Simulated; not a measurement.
No LXXXV, configuration [Ar]. All-electron calculation, Dirac Kohn-Sham, PBE, spin-unpolarised, spherical densities, point nucleus. Program: a radial shooting solver on a logarithmic mesh with Libxc functionals.

Normalised radial functions P(r) = r R(r) (large component), r in bohr:

```
   r/bohr * 2p3/2, o 3p3/2 (the largest magnitude, 4.31, reaches the edge; | marks zero, & curves that meet)
  0.00116                             &
 0.001298                             &
  0.00144                             &
 0.001598                             &
 0.001787                             o*
 0.001983                             o*
 0.002218                             o*
 0.002461                             |&
 0.002731                             |&
 0.003055                             |&
 0.003389                             |o*
 0.003791                             |o*
 0.004207                             |o*
 0.004668                             | o*
 0.005221                             | o*
 0.005793                             | o *
 0.006479                             |  o *
  0.00719                             |  o  *
 0.007978                             |   o *
 0.008923                             |   o   *
 0.009901                             |    o   *
  0.01107                             |     o   *
  0.01229                             |      o    *
  0.01363                             |       o    *
  0.01525                             |       o      *
  0.01692                             |        o       *
  0.01878                             |         o        *
    0.021                             |          o         *
   0.0233                             |           o         *
  0.02607                             |           o           *
  0.02892                             |           o            *
  0.03209                             |           o             *
   0.0359                             |          o               *
  0.03983                             |         o                *
  0.04455                             |       o                 *
  0.04943                             |    o                   *
  0.05485                             | o                     *
  0.06135                           o |                    *
  0.06808                        o    |                  *
  0.07614                    o        |               *
  0.08449                o            |            *
  0.09375             o               |         *
   0.1049           o                 |      *
   0.1164          o                  |    *
   0.1301          o                  |  *
   0.1444           o                 | *
   0.1602             o               |*
   0.1792                o            |*
   0.1989                   o         *
   0.2224                      o      *
   0.2468                        o    *
   0.2739                          o  *
   0.3063                            o*
   0.3399                            o*
   0.3802                             &
   0.4218                             &
```

2p3/2: eigenvalue -29448 eV, 0 radial nodes, <r> = 0.0492 bohr, 90 % of the charge inside 0.0799 bohr. 3p3/2: eigenvalue -12355.0 eV, 1 radial node at r = 0.0586 bohr, <r> = 0.128 bohr, 90 % of the charge inside 0.191 bohr.

Cost: the run behind this took 0.06 s on one thread (processor not recorded).
